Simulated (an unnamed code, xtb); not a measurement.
Isomers of C4H6FNSi in order of energy

11 gas-phase structures of C4H6FNSi, from a drawn sample of its isomers (lower ones may exist). Each was relaxed with GFN2-xTB:

A. `N[Si@@H]1C=CC(F)=C1`, a singlet
B. `NC1=CC=C(F)[SiH2]1`, a singlet
C. `N[Si@@H]1C=CC=C1F`, a singlet
D. `NC1=C[SiH2]C(F)=C1`, a singlet
E. `NC1=CC=C[Si@@H]1F`, a singlet
F. `N[Si]1(F)C=CC=C1`, a singlet
G. `NC1=C(F)C=C[SiH2]1`, a singlet
H. `NC1=C[SiH2]C=C1F`, a singlet
I. `NC1=C(F)[SiH2]C=C1`, a singlet
J. `NC1=C[Si@@H](F)C=C1`, a singlet
K. `NC1=CC(F)=C[SiH2]1`, a singlet

Question: Which do you expect lowest at r2SCAN-D4/def2-SVP, and how would the others follow?

Answer: Calculated order at r2SCAN-D4/def2-SVP: F (0.0), J (13.6), E (18.2), A (41.3), C (49.0), H (52.0), K (55.1), D (59.4), G (60.4), I (63.5), B (66.2) kcal/mol.

Energies above the lowest of each column, in kcal/mol; the last columns are at B3LYP-D3(BJ)/def2-SVP geometries and were run for some of them only (a dash: not run or not comparable):

```csv
structure,GFN2-xTB,HF/STO-3G,r2SCAN-D4/def2-SVP,B3LYP-D3(BJ)/def2-SVP,CCSD(T)/def2-SVP + ΔMP2/def2-TZVPP
F,0.0,0.0,0.0,0.0,0.0
J,1.0,16.4,13.6,14.7,20.8
E,3.5,19.9,18.2,18.6,26.9
A,31.1,13.0,41.3,–,–
C,33.9,16.2,49.0,–,–
H,34.6,27.8,52.0,–,–
K,35.5,28.2,55.1,–,–
D,36.8,29.1,59.4,–,–
G,38.2,32.4,60.4,–,–
I,39.2,32.1,63.5,–,–
B,39.9,31.5,66.2,–,–
```

Every level run on F puts it lowest or level with the lowest. Flexible structures stand in one conformer each, not always the lowest. Frequencies (GFN2-xTB) were run for E, F, J alone. The ΔMP2 step shifts differences by up to 4.7 kcal/mol, which makes them less sure. ΔMP2 is the change of the MP2 energy from the smaller to the larger basis.

Over these structures GFN2-xTB departs from r2SCAN-D4/def2-SVP by 5.8 kcal/mol on average once a common shift is removed. The r2SCAN-D4/def2-SVP energy: about 2.8 s on a shared host (unnamed code).

Hardware used for the timed runs behind this: 2 threads of Intel Xeon Platinum 8375C (Ice Lake). The machines were shared, and the unnamed code was a development build.
